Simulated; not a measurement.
Relaxation path of C4H8Cl2 (intended: SMILES CC(CCl)CCl) (every atom displaced at random, sigma 0.20 A). Calculation: B3LYP (VWN5)-D3(BJ)/def2-TZVP, restricted as run.

```xyz
14

C      0.0651     1.3918     0.8666
C      0.0904     0.0674    -0.1157
C      1.1549    -0.4483    -0.7821
Cl     1.7910    -1.1967     0.5467
C     -1.0922    -0.7398     0.1720
Cl    -1.7318    -2.0301    -0.9932
H      0.3346     1.0860     1.9246
H      0.8505     2.2557     0.0687
H     -0.3783     1.9682     0.4306
H     -0.4662     0.2982    -1.4804
H      1.7698     0.2119    -0.9649
H      0.8832    -1.1595    -0.9158
H     -1.0614    -1.3337     1.2173
H     -2.2095    -0.3710     0.0257
```
Charge 0, spin multiplicity 1.

Energy above the end point at the optimiser's evaluations (trial steps that it rejected included):

(evaluation, kcal/mol): (1, 325.88); (2, 102.06); (3, 21.45); (4, 3.97); (5, 1.03); (6, 0.89); (7, 0.78); (8, 0.01); (9, 0.00); (10, 0.00); (11, 0.00); (12, 0.00)

Distances along the way (Å):

```
evaluation  C2–H10  C1–H8  C3–H12
----------  ------  -----  ------
1             1.49   1.41    0.77
3             1.15   1.15    1.09
5             1.10   1.10    1.12
7             1.10   1.09    1.08
9             1.10   1.09    1.09
12            1.10   1.09    1.09
```

Outcome: the intended bonds are there; minimum (C1).
